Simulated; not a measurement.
`B/C=N/CN` and `NC/N=C/S` differ in one atom or group.

PBE0-D4/def2-TZVP geometries, multiplicity 1. Each molecule was computed in one conformer, which needn't be the lowest.

| property | `B/C=N/CN` |
| --- | --- |
| HOMO–LUMO gap (PBE0/def2-TZVPP) / eV | 5.05 |
| HOMO–LUMO gap (ωB97M-V/def2-TZVPP) / eV | 9.47 |
| LUMO energy (PBE0/def2-TZVPP) / eV | -2.17 |
| size of the dipole moment (PBE/def2-TZVPP) / D | 3.21 |
| LUMO energy (B3LYP/def2-TZVPP) / eV | -2.39 |
| LUMO energy (ωB97M-V/def2-TZVPP) / eV | -0.13 |

Task: What does the change do to each property? (Estimate.)

Result: The calculation gave: 
```tsv
property	`NC/N=C/S`	shift
HOMO–LUMO gap (PBE0/def2-TZVPP) / eV	6.67	1.62
HOMO–LUMO gap (ωB97M-V/def2-TZVPP) / eV	11.04	1.57
LUMO energy (PBE0/def2-TZVPP) / eV	-0.34	1.83
size of the dipole moment (PBE/def2-TZVPP) / D	1.85	-1.36
LUMO energy (B3LYP/def2-TZVPP) / eV	-0.58	1.81
LUMO energy (ωB97M-V/def2-TZVPP) / eV	1.82	1.95
```

With PBE0 the HOMO rises by 0.21 eV and the LUMO rises by 1.83 eV, so the gap widens by about 1.62 eV. PBE moves the HOMO by 0.05 eV and ωB97M-V by 0.39 eV. Dipoles are sizes alone; their direction can turn.

B3LYP here is the variant with VWN-RPA as its local correlation; programs differ in this.

Positive LUMOs are unbound, so they and the gaps depend on the basis.

Wall-clock times of runs on species here (11 to 12 atoms): PBE0-D4/def2-TZVPP single point (2 runs), 2.1 to 3.8 s each; B97M-V/def2-TZVPP single point, 5.5 s; PBE0-D4/def2-TZVP relaxation (2 runs), 20 to 68 s each; PBE0-D4/def2-TZVP vibrational analysis, 2.1 min. They ran on 4 threads of Arm Neoverse V1 or Arm Neoverse V2 (where recorded). Some hosts were shared, and the program was a development build.
